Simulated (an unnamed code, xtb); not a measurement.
PBE-D3(BJ) against CCSD(T) for [GaH2]+, multiplicity 1. Each level is taken at its own relaxed geometries (xtb for GFN2-xTB; the unnamed code for the rest; where no basis is named, def2-TZVP; correlated levels with the program's default frozen cores; DFT functionals carry a dispersion term only where D3 is named; B3LYP without a tag has the VWN-RPA local term).

The structure compared is the lowest at CCSD(T) among those that both levels reach and that pass the checks made (modes over 15 cm⁻¹, clear bonding, no singlet with degenerate open orbitals and, where defined, T1 under 0.022 for singlets or 0.03 for open shells and <S²> within 0.1 of the pure value). Its geometry at CCSD(T):

```xyz
3

Ga     0.0000     0.0000     0.0000
H      0.3572    -1.4853     0.0030
H     -0.3572     1.4853    -0.0030
```
Charge +1, spin multiplicity 1.

```tsv
quantity	GFN2-xTB	BLYP/6-31G*	B3LYP/6-31G*	HF	PBE-D3(BJ)	MP2	CCSD(T)	PBE-D3(BJ) − CCSD(T)
mean Ga–H bond (Å)	1.564	1.550	1.539	1.526	1.539	1.516	1.528	+0.011
highest mode (cm⁻¹)	1657	2046	2111	2260	2115	2248	2183	-68
harmonic zero-point energy (kcal/mol)	5.28	7.48	7.73	8.34	7.80	8.29	8.02	-0.21
```

The ab initio and DFT runs are restricted. Only some starts were tried; other isomers or loose complexes may lie lower. Modes are matched by rank, not by symmetry. 

CCSD(T) is a level with limits of its own, so these are differences from it and not errors. Atoms up to krypton are treated without relativity. Differences are taken before rounding.
Bonds are judged by distance (1.2 times the sum of covalent radii, 1.32 for bridging hydrogen, 1.5 where pieces are held stiffly; atoms across a flat four-ring of two O, N, S or halogen bridges, and doubly bridged s-block atoms, are not joined).
